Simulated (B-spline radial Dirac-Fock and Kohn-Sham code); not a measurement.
## Am⁷⁺: M5-N45N45 lines in intermediate coupling

System: the Am⁷⁺ ion in the configuration [Xe] 4f14 5d10 5f3 6s2 6p5.

Input of the calculation (task.json; shells as n, l, electrons):

```json
{"items": [{
  "Z": 95,
  "q": 7,
  "cfg": [[1, 0, 2], [2, 0, 2], [2, 1, 6], [3, 0, 2], [3, 1, 6], [3, 2, 10], [4, 0, 2], [4, 1, 6], [4, 2, 10], [4, 3, 14], [5, 0, 2], [5, 1, 6], [5, 2, 10], [5, 3, 3], [6, 0, 2], [6, 1, 5]],
  "A": 243,
  "rrms": 5.9048,
  "do": ["binding", "quiet", "double"]
}]}
```

Command: `python xray_run.py task.json out`

Level of theory: ΔSCF Dirac-Fock with Breit, self-energy and vacuum polarisation, finite nucleus, configuration average; a radial atomic solver. The two-hole levels come from diagonalising the Coulomb interaction among the jj configurations; intensities are independent-particle Coulomb rates. Kinetic energies are from the vacuum level. Correlation and solid-state effects are left out. Open outer shells are spectators and are not coupled to the holes.

| kinetic energy (eV) | J | leading jj holes (weight) | leading LS term (weight) | intensity (%) |
| --- | --- | --- | --- | --- |
| 1952.5 | 0 | N4N4 (0.99) | ³P0 (0.52) | 0.2 |
| 1964.9 | 2 | N4N4 (1.00) | ³F2 (0.62) | 0.5 |
| 2010.5 | 4 | N4N5 (1.00) | ¹G4 (0.85) | 21.4 |
| 2011.3 | 1 | N4N5 (1.00) | ³P1 (1.00) | 6.3 |
| 2013.5 | 2 | N4N5 (1.00) | ³P2 (0.51) | 9.9 |
| 2018.4 | 3 | N4N5 (1.00) | ³F3 (1.00) | 10.4 |
| 2053.1 | 0 | N5N5 (0.99) | ¹S0 (0.52) | 5.6 |
| 2063.5 | 2 | N5N5 (1.00) | ¹D2 (0.49) | 18.9 |
| 2067.9 | 4 | N5N5 (1.00) | ³F4 (0.85) | 26.7 |

The strongest line, by its leading LS label ³F4, lies at 2067.9 eV. The mean weight of the leading component is 1.00 in jj and 0.71 in LS coupling, so jj labels describe these levels better.
